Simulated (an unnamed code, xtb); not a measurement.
One start relaxed at several levels (xtb for GFN2-xTB, else the unnamed code in def2-TZVP with def2 ECPs; the unnamed code runs restricted): Sb2Br2, start arrangement: linear.

```xyz
4

Sb    -0.4295    -0.9105    -0.9584
Sb     0.4295     0.9105     0.9584
Br    -1.2299    -2.6071    -2.7442
Br     1.2299     2.6071     2.7442
```
Charge 0, spin multiplicity 1.

The start has about D∞h symmetry, which a relaxation tends to keep; saddle points are then followed down their imaginary modes, and whether a run stops on one can hang on numerical noise. Bonds are judged by distance (1.2 times the sum of covalent radii, 1.32 for bridging hydrogen, 1.5 where pieces are held stiffly; atoms across a flat four-ring of two O, N, S or halogen bridges, and doubly bridged s-block atoms, are not joined).

```
level                  first stationary point  lowering from it (kcal/mol)                                        final structure  point group  Br–Sb bonds (Å)  Sb–Sb bonds (Å)  lowest mode (cm⁻¹)  rough cost (core-s, shared machine)
-----------  --------------------------------  ---------------------------  -----------------------------------------------------  -----------  ---------------  ---------------  ------------------  -----------------------------------
GFN2-xTB     saddle of order 2, 29i, 29i cm⁻¹                         29.1  network as at the start; a cis-bent chain Br–Sb–Sb–Br          C2v            2.564            2.729                  31                                    -
PBE0-D3(BJ)                               ___                          ___  network as at the start; a cis-bent chain Br–Sb–Sb–Br          C2v              ___              ___                  58                                  600
```

Question: Estimate the withheld PBE0-D3(BJ) entries.

Answer: 
- PBE0-D3(BJ), first stationary point: saddle of order 2, 42i, 42i cm⁻¹
- PBE0-D3(BJ), lowering from it (kcal/mol): 32.6
- PBE0-D3(BJ), Br–Sb bonds (Å): 2.491
- PBE0-D3(BJ), Sb–Sb bonds (Å): 2.651

Spin–orbit coupling is left out, which matters for heavy atoms.
GFN2-xTB: Another start of this set ends 7.41 kcal/mol lower at this level (a trans-bent chain Br–Sb–Sb–Br; that end against this one: sorted bond angles differing by up to 12°; Br–Sb–Sb–Br torsions 180° against 0°; C2h).
PBE0-D3(BJ): Another start of this set ends 2.89 kcal/mol lower at this level (a trans-bent chain Br–Sb–Sb–Br; that end against this one: sorted bond angles differing by up to 9°; Br–Sb–Sb–Br torsions 180° against 0°; C2h).
